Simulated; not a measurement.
Ideal-gas functions of C$_{2}$H$_{4}$SSi (`C=C1[SiH2]S1`) at 600 K and 1 bar, from a frequency run at PBE0-D4/def2-TZVP.

Molar mass 88.21 g/mol, point group Cs (symmetry number 1), electronic degeneracy 1, moments of inertia 76.027, 109.085, 178.975 u Å². Harmonic wavenumbers (cm⁻¹, unscaled): 291, 292, 481, 556, 610, 622, 679, 689, 706, 903, 958, 1063, 1431, 1714, 2252, 2269, 3149, 3236.

Use S(trans) = R[1.5 ln M + 2.5 ln T − 1.1517]; rotational temperatures θ = 24.2544 K / I; S(rot) = R[ln(√π/σ · √(T³/θAθBθC)) + 1.5]; for each mode x = 1.438777 ν̃/T, S = R[x/(eˣ − 1) − ln(1 − e⁻ˣ)] and H = RT x/(eˣ − 1); 1 cm⁻¹ = 0.0119627 kJ/mol; R = 8.31446 J/(mol·K).

**Question.** By hand: the entropy, in J/(mol·K).

**Answer.** Translation 179.3. Rotation: θ = 0.319, 0.2223, 0.1355 K, giving 116.3. Vibration, mode by mode: 11.47, 11.45, 7.57, 6.51, 5.86, 5.72, 5.12, 5.03, 4.86, 3.35, 3.02, 2.47, 1.23, 0.71, 0.24, 0.23, 0.04, 0.03, in all 74.9. Electronic 0.0. Sum 370.5 J/(mol·K).

**Question.** By hand: H − E and G − E in kJ/mol, counted from the electronic energy.

**Answer.** Zero-point energy ½ × 21901 × 0.0119627 = 131.0; thermal vibration 27.1; translation, rotation and pV give 4 RT = 20.0. H − E = 178.1 kJ/mol, and G − E = 178.1 − 600 × 370.5/1000 = -44.2 kJ/mol.

Vibration gives 20 % of the entropy.

Wall times of runs on this molecule (8 atoms): PBE0-D4/def2-TZVP relaxation, 25 s; PBE0-D4/def2-TZVP vibrational analysis, 2.2 min. They ran on 2 threads of Arm Neoverse V1. The hosts were shared, and the program was a development build.
